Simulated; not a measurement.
Frontier orbitals of CH4F2GeO (`[CH3][Ge]([OH])([F])[F]`).

The species carries charge 0 and has multiplicity 1. Correlated methods include outer-core shells of Ge, which these sets cover unevenly. Scalar relativity is left out up to krypton. The structure was optimised at the PBE0-D4/def2-TZVP level. It is one conformer, not always the lowest. Basis def2-TZVPP.

Orbital energies of one run (eV). Highest occupied ones, from the top: -7.81, -8.38, -8.79, -9.08, -9.34, -9.83, -10.24, -10.44, -10.67, -11.20, -12.18, -14.01, -18.06, -24.81. Empty: -0.98, 0.39, 0.84, 0.84, 1.82, 1.99.

**Question.** Which functional gave them?
A. HSE06 (plane-wave form)
B. BLYP
C. BHLYP
D. B97M-V

**Answer.** B. HOMO energies: BLYP -7.81, BHLYP -11.53, HSE06 -9.33, B97M-V -8.41 eV.

Wall times of runs on this molecule (9 atoms): PBE0-D4/def2-TZVPP single point, 2.6 s; PBE0-D4/def2-TZVP vibrational analysis, 1.7 min. They ran on 4 threads (processor not recorded). The program was a development build.
